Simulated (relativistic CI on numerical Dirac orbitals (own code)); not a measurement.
**Electric-dipole lines of Og13+**

Calculated at this level of theory: Dirac-Coulomb-Breit CI, orbitals from a KLI potential per configuration, a model potential for QED, unscaled Slater integrals (own radial code, finite nucleus).

Configurations in the expansion (outside the closed core [Xe] 4f14 5d10 5f14): 6s²6p⁶6d⁵, 6s²6p⁶6d⁴7s, 6s²6p⁶6d⁴6f, 6s²6p⁵6d⁶, 6s²6p⁶6d⁴7p, 6s²6p⁶6d³7s7p, 6s²6p⁶6d³6f7s, 6s²6p⁶6d⁴8s, 6s6p⁶6d⁶, 6s²6p⁶6d³7s², 6s²6p⁶6d²6f7s², 6s²6p⁶6d²7s²7p, 6s²6p⁶6d²7s²8s, 6p⁶6d⁷, 6p⁵6d⁸. Double excitations out of closed p, d and f shells are left out; levels of such configurations are missing from the list, as are those of other unlisted configurations, and high levels can miss mixing partners.

| λ vac (nm) | Lower | Upper | A (s⁻¹) | log gf | S velocity/length |
| --- | --- | --- | --- | --- | --- |
| 17.793 | 6s²6p⁶6d⁵ ⁶S5/2 [2] | 6s²6p⁶6d⁴6f ⁴H°7/2 [198] | 1.03e+10 | -0.41 | 0.71 |
| 18.028 | 6s²6p⁶6d⁵ ⁴P5/2 [1] | 6s²6p⁶6d⁴6f ⁴F°7/2 [153] | 2.33e+10 | -0.04 | 0.72 |
| 18.173 | 6s²6p⁶6d⁵ ⁶S5/2 [2] | 6s²6p⁶6d⁴7p ⁶P°3/2 [184] | 3.88e+10 | -0.11 | 0.85 |
| 18.236 | 6s²6p⁶6d⁵ ⁶S5/2 [2] | 6s²6p⁶6d⁴7p ⁴D°5/2 [181] | 1.38e+10 | -0.39 | 0.81 |
| 18.369 | 6s²6p⁶6d⁵ ⁴P5/2 [1] | 6s²6p⁶6d⁴7p ²D°3/2 [146] | 5.52e+10 | 0.05 | 0.85 |
| 18.748 | 6s²6p⁶6d⁵ ⁴G7/2 [3] | 6s²6p⁶6d⁴6f ⁴D°5/2 [183] | 1.17e+10 | -0.43 | 0.73 |
| 22.686 | 6s²6p⁶6d⁵ ⁴D3/2 [4] | 6s²6p⁶6d⁴7p ²D°3/2 [130] | 1.51e+10 | -0.33 | 0.60 |
| 22.696 | 6s²6p⁶6d⁵ ²H11/2 [5] | 6s²6p⁶6d⁴7p ²G°9/2 [132] | 9.20e+09 | -0.15 | 0.61 |
| 22.839 | 6s²6p⁶6d⁵ ²F7/2 [9] | 6s²6p⁶6d⁴7p ²F°5/2 [134] | 1.73e+10 | -0.09 | 0.61 |
| 22.960 | 6s²6p⁶6d⁵ ⁴G9/2 [6] | 6s²6p⁶6d⁴7p ²G°9/2 [132] | 1.12e+10 | -0.05 | 0.61 |
| 23.000 | 6s²6p⁶6d⁵ ⁴G9/2 [6] | 6s²6p⁶6d⁴7p ⁴D°7/2 [131] | 9.99e+09 | -0.20 | 0.61 |
| 23.330 | 6s²6p⁶6d⁵ ⁴G7/2 [3] | 6s²6p⁶6d⁴7p ²D°5/2 [128] | 9.57e+09 | -0.33 | 0.60 |
| 23.385 | 6s²6p⁶6d⁵ ⁴D3/2 [4] | 6s²6p⁶6d⁴7p ²D°5/2 [128] | 8.95e+09 | -0.36 | 0.60 |
| 23.469 | 6s²6p⁶6d⁵ ⁴G7/2 [3] | 6s²6p⁶6d⁴7p ²F°7/2 [127] | 1.16e+10 | -0.12 | 0.61 |
| 23.490 | 6s²6p⁶6d⁵ ⁴D7/2 [12] | 6s²6p⁶6d⁴7p ⁴F°9/2 [152] | 8.95e+09 | -0.13 | 0.60 |
| 23.540 | 6s²6p⁶6d⁵ ²F7/2 [9] | 6s²6p⁶6d⁴7p ⁴D°7/2 [131] | 1.09e+10 | -0.14 | 0.60 |
| 23.567 | 6s²6p⁶6d⁵ ⁶S5/2 [2] | 6s²6p⁶6d⁴7p ⁴G°5/2 [114] | 2.12e+10 | 0.03 | 0.60 |
| 23.621 | 6s²6p⁶6d⁵ ⁴P5/2 [1] | 6s²6p⁶6d⁴7p ²D°5/2 [95] | 3.00e+10 | 0.18 | 0.61 |
| 23.637 | 6s²6p⁶6d⁵ ⁶S5/2 [2] | 6s²6p⁶6d⁴7p ⁴H°7/2 [113] | 1.38e+10 | -0.03 | 0.60 |
| 23.686 | 6s²6p⁶6d⁵ ²D3/2 [10] | 6s²6p⁶6d⁴7p ²D°3/2 [136] | 2.06e+10 | -0.16 | 0.61 |
| 23.754 | 6s²6p⁶6d⁵ ⁴G9/2 [14] | 6s²6p⁶6d⁴7p ⁴F°9/2 [152] | 1.37e+10 | 0.06 | 0.61 |
| 23.838 | 6s²6p⁶6d⁵ ⁴G7/2 [3] | 6s²6p⁶6d⁴7p ²H°9/2 [123] | 9.37e+09 | -0.10 | 0.60 |
| 23.841 | 6s²6p⁶6d⁵ ⁴P5/2 [1] | 6s²6p⁶6d⁴7p ²F°7/2 [94] | 2.29e+10 | 0.19 | 0.60 |
| 23.849 | 6s²6p⁶6d⁵ ²I13/2 [18] | 6s²6p⁶6d⁴7p ²H°11/2 [155] | 2.48e+10 | 0.40 | 0.62 |
| 23.906 | 6s²6p⁶6d⁵ ²H11/2 [5] | 6s²6p⁶6d⁴7p ²H°11/2 [125] | 2.76e+10 | 0.45 | 0.60 |
| 23.965 | 6s²6p⁶6d⁵ ²I11/2 [13] | 6s²6p⁶6d⁴7p ²H°11/2 [150] | 9.41e+09 | -0.01 | 0.62 |
| 23.992 | 6s²6p⁶6d⁵ ⁴D5/2 [7] | 6s²6p⁶6d⁴7p ²D°5/2 [128] | 1.32e+10 | -0.16 | 0.61 |
| 24.044 | 6s²6p⁶6d⁵ ⁴G9/2 [14] | 6s²6p⁶6d⁴7p ²H°11/2 [150] | 7.98e+09 | -0.08 | 0.62 |
| 24.083 | 6s²6p⁶6d⁵ ²H11/2 [5] | 6s²6p⁶6d⁴7p ²H°9/2 [123] | 6.77e+09 | -0.23 | 0.61 |
| 24.178 | 6s²6p⁶6d⁵ ⁶S5/2 [2] | 6s²6p⁶6d⁴7p ⁴H°7/2 [108] | 4.59e+09 | -0.49 | 0.61 |
| 24.199 | 6s²6p⁶6d⁵ ⁴G9/2 [6] | 6s²6p⁶6d⁴7p ²H°11/2 [125] | 9.43e+09 | 0.00 | 0.60 |
| 24.220 | 6s²6p⁶6d⁵ ⁴D5/2 [7] | 6s²6p⁶6d⁴7p ²D°3/2 [126] | 1.84e+10 | -0.19 | 0.62 |
| 24.223 | 6s²6p⁶6d⁵ ⁴G7/2 [3] | 6s²6p⁶6d⁴7p ²H°9/2 [117] | 4.63e+09 | -0.39 | 0.60 |
| 24.250 | 6s²6p⁶6d⁵ ⁴P5/2 [1] | 6s²6p⁶6d⁴7p ⁴P°3/2 [91] | 1.93e+10 | -0.17 | 0.61 |
| 24.280 | 6s²6p⁶6d⁵ ²I13/2 [18] | 6s²6p⁶6d⁴7p ²K°13/2 [151] | 1.48e+10 | 0.26 | 0.63 |
| 24.380 | 6s²6p⁶6d⁵ ⁴G9/2 [6] | 6s²6p⁶6d⁴7p ²H°9/2 [123] | 5.69e+09 | -0.29 | 0.62 |
| 24.406 | 6s²6p⁶6d⁵ ²I11/2 [13] | 6s²6p⁶6d⁴7p ⁴F°9/2 [141] | 1.35e+10 | 0.08 | 0.64 |
| 24.476 | 6s²6p⁶6d⁵ ²H11/2 [5] | 6s²6p⁶6d⁴7p ²H°9/2 [117] | 8.06e+09 | -0.14 | 0.62 |
| 24.522 | 6s²6p⁶6d⁵ ⁴G9/2 [6] | 6s²6p⁶6d⁴7p ⁴G°7/2 [121] | 7.31e+09 | -0.28 | 0.61 |
| 24.564 | 6s²6p⁶6d⁵ ²H11/2 [5] | 6s²6p⁶6d⁴7p ²I°13/2 [116] | 5.97e+09 | -0.12 | 0.62 |
| 24.582 | 6s²6p⁶6d⁵ ²F7/2 [9] | 6s²6p⁶6d⁴7p ²F°7/2 [127] | 1.02e+10 | -0.13 | 0.61 |
| 25.217 | 6s²6p⁶6d⁵ ⁴G9/2 [6] | 6s²6p⁶6d⁴7p ⁴I°11/2 [112] | 4.84e+09 | -0.26 | 0.63 |
| 27.607 | 6s²6p⁶6d⁴7s ⁶D3/2 [37] | 6s²6p⁶6d⁴7p ⁴D°5/2 [181] | 3.16e+10 | 0.34 | 0.79 |
| 28.035 | 6s²6p⁶6d⁴7s ⁴P1/2 [26] | 6s²6p⁶6d⁴7p ²D°3/2 [146] | 3.63e+10 | 0.23 | 0.78 |
| 61.859 | 6s²6p⁶6d⁴7s ⁴H13/2 [54] | 6s²6p⁶6d⁴7p ²H°11/2 [125] | 3.38e+09 | 0.37 | 0.61 |

Terms are leading LS components. Brackets give the number of a level in order of energy, since labels repeat. The list gives strong lines, with weight on those to low levels, among the lowest 200 of 1774 levels, so that lines to higher ones, which can be the strongest, are missing. Levels whose partners in the same complex of configurations lie outside the list can be far off, and so can their lines. Rates are taken at the computed energies, electric ones in the length gauge. A velocity-to-length ratio far from 1 marks an uncertain rate.

At this charge energies of transitions that change n are usually good to better than 1 %, and those within a shell (Δn = 0) to a few per cent. Terms inside the open d or f shell come out 10 to 20 % too wide with unscaled integrals. Levels and lines within the n = 5 or 6 shells can be off by up to 10 % or somewhat more, and those that change n by about 2 %, since core polarisation is missing.

LS names give the leading component of a level, which can be under half, so a name can repeat, a term be missing and a line seem to break the LS rules.

The calculation behind this needed 2.7 s of wall time on one thread of Intel Xeon Platinum 8375C (Ice Lake). The host was shared with other jobs, which can slow a run.
